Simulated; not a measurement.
Reactions of C4H6Si, SMILES `C=CC1=C[SiH2]1`.

Computed with an electronic-structure code on PBE0-D4/def2-TZVP structures; ΔE is electronic, products minus reactants. CCSD(T)/CBS adds triple-zeta CCSD(T) − MP2 to the extrapolated MP2 energy (def2 sets, frozen cores). This one scheme is used for every species, atoms too. DFT in def2-TZVPP. Open shells (•) are unrestricted, without spin–orbit coupling. Spin–orbit coupling would lower the free atoms: a little for C, Si. def2 core potentials past Kr. For I outer-core shells are correlated without core-valence functions, so the limit isn't a true one: a few kJ/mol of doubt a bond, and 10 to 20 or more in all where bonds break to atoms. Each species was taken in one conformer, which may not be the lowest.

```tsv
reaction	CCSD(T)/CBS(def2) (eV)
`C=CC1=C[SiH2]1` + HI → `IC1=C[SiH2]1` + ethylene	?
`C=CC1=C[SiH2]1` → `C=C1C=C[SiH2]1`	-0.70
`C=CC1=C[SiH2]1` + H₂S → `SC1=C[SiH2]1` + ethylene	0.20
`C=CC1=C[SiH2]1` + `C=N` → `C=CN=C` + `C1=C[SiH2]1`	0.28
`C=CC1=C[SiH2]1` → 4 C• + 6 H• + Si•	46.09
`C=CC1=C[SiH2]1` + `CCCCO` → `C=COCCCC` + `C1=C[SiH2]1`	?
```

**Question.** Fill in the missing values. (Best estimate.)

**Answer.** The calculation gave: `C=CC1=C[SiH2]1` + HI → `IC1=C[SiH2]1` + ethylene: +0.26 eV; `C=CC1=C[SiH2]1` + `CCCCO` → `C=COCCCC` + `C1=C[SiH2]1`: +0.43 eV.

Largest T1 diagnostic: 0.014, for `SC1=C[SiH2]1`.

Wall times of runs on species here (2 to 19 atoms): PBE0-D4/def2-TZVPP single point (12 runs), 0.25 to 14 s each on 2 to 4 threads, plus one NVIDIA H100 GPU for one of the runs; PBE0-D4/def2-TZVP vibrational analysis (10 runs), 2.9 s to 4.1 min each on 2 to 4 threads. They ran on various AMD EPYC, Arm Neoverse and Intel Xeon processors (where recorded). Some hosts and some GPUs were shared, and the program was a development build.
